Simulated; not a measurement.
Input:

Input:
```yaml
crystal:
  periodic: [false, false, false]
  atoms:
    - {symbol: Si, position_ang: [0.10725614, -0.16236848, 0.52794214]}
    - {symbol: F, position_ang: [-0.37054100, 1.41778715, 0.20037954]}
    - {symbol: F, position_ang: [1.30399675, -0.24843199, -0.65226300]}
    - {symbol: F, position_ang: [-1.10029864, -0.91678197, -0.36935988]}
basis:
  gaussian:
    orbitals: def2-TZVPD
hamiltonian:
  xc: {name: B2GP-PLYP}
total_charge: -1
magnetization: {spin_polarized: false}
correlation: {electrons: outside_noble_gas}
```

**Question.** Predict the final energy.

**Answer.** -589.04655 Eh (B2GP-PLYP/def2-TZVPD). The basis has 163 functions.
